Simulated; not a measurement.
Ionisation ladder of chlorine, from Cl I to Cl XVII. Each ion is in the ground configuration listed by NIST, and IE = E(next ion) - E(this ion), with E = 0 for the bare nucleus. Method: Dirac Kohn-Sham, exchange-only PBE, spin-unpolarised, spherical densities, finite nucleus; open shells fill j = l - 1/2 first; Fermi nuclear charge, rms radius 3.3654 fm; computed with a radial shooting solver on a logarithmic mesh with Libxc functionals.

species  configuration  IE, Delta-SCF (eV)  -e(HOMO) (eV)   HOMO  <r> HOMO (bohr)  IE, NIST (eV)       kind  error (eV)
Cl I      [Ne] 3s2 3p5              12.849          7.639  3p3/2             1.87         12.968       exp.      -0.119
Cl II     [Ne] 3s2 3p4              24.324         18.340  3p3/2             1.72         23.814       exp.      +0.510
Cl III    [Ne] 3s2 3p3              37.133         30.527  3p3/2             1.62           39.8  semi-emp.      -2.667
Cl IV     [Ne] 3s2 3p2              51.263         44.107  3p1/2             1.52           53.2  semi-emp.      -1.977
Cl V      [Ne] 3s2 3p1              66.186         58.578  3p1/2             1.45           67.7  semi-emp.      -1.494
Cl VI         [Ne] 3s2              96.744         88.390  3s1/2             1.31          96.94  semi-emp.      -0.196
Cl VII        [Ne] 3s1              113.87         105.19  3s1/2             1.27         114.20       exp.        -0.3
Cl VIII           [Ne]              348.03         321.20  2p3/2            0.401         348.31       exp.        -0.3
Cl IX     [He] 2s2 2p5              403.55         375.32  2p3/2            0.387         400.85       exp.        +2.7
Cl X      [He] 2s2 2p4              461.80         432.23  2p3/2            0.375          456.7  semi-emp.        +5.1
Cl XI     [He] 2s2 2p3              522.63         491.80  2p3/2            0.363          530.0  semi-emp.        -7.4
Cl XII    [He] 2s2 2p2              588.29         556.15  2p1/2            0.351          591.6  semi-emp.        -3.3
Cl XIII   [He] 2s2 2p1              653.97         620.80  2p1/2            0.341          656.3  semi-emp.        -2.3
Cl XIV        [He] 2s2              750.43         721.94  2s1/2            0.386          750.2  semi-emp.        +0.2
Cl XV         [He] 2s1              806.37         778.76  2s1/2            0.380         809.20     theory        -2.8
Cl XVI            [He]              3681.1         3554.5  1s1/2           0.0899         3658.3     theory       +22.7
Cl XVII            1s1              3920.2         3806.4  1s1/2           0.0883         3946.3     theory       -26.1

Reference values: NIST Atomic Spectra Database (exp. = measured, semi-emp. = semi-empirical, theory = theoretical value adopted there). Errors are taken from the NIST values before rounding. The ionisation energy per charge of the ion left behind rises most, in proportion, at Cl XVI ([He]), from 53.758 to 230.07 eV. Against the entries that are not theoretical the mean signed error is -0.9 % and the largest -6.7 %. Spin polarisation and multiplet splitting are left out, so open shells lie too high by an amount that depends on their filling.

Beside tabulated values, note that spin-unpolarised runs miss the spin-polarisation part of the exchange energy of open shells.

Run times: 17 timed runs behind this took 0.02 to 3.5 s of wall time each (median 0.04 s), on one thread (processor not recorded).
